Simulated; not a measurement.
All-electron atom: Sg3+ in [Rn] 5f14 6d1 7d2 (not the ground configuration). Calculated with a radial shooting solver on a logarithmic mesh with Libxc functionals: Dirac Kohn-Sham, LDA (Slater exchange, VWN5 correlation), spin-unpolarised, spherical densities, finite nucleus; open shells fill j = l - 1/2 first; Fermi nuclear charge, rms radius 5.97 fm (estimated from 0.836 A^(1/3) + 0.57 fm).

X-ray form factor f0, the Fourier transform of the density (f0(0) = 103):

| sin(theta)/lambda (1/angstrom) | f0 (electrons) |
|---|---|
| 0.05 | 101.630 |
| 0.1 | 98.443 |
| 0.15 | 94.702 |
| 0.2 | 90.658 |
| 0.25 | 86.228 |
| 0.3 | 81.569 |
| 0.4 | 72.580 |
| 0.5 | 64.848 |
| 0.6 | 58.465 |
| 0.8 | 48.806 |
| 1 | 41.894 |
| 1.25 | 35.518 |
| 1.5 | 30.520 |
| 2 | 22.693 |

Cost: the run behind this took 0.21 s on one thread (processor not recorded).
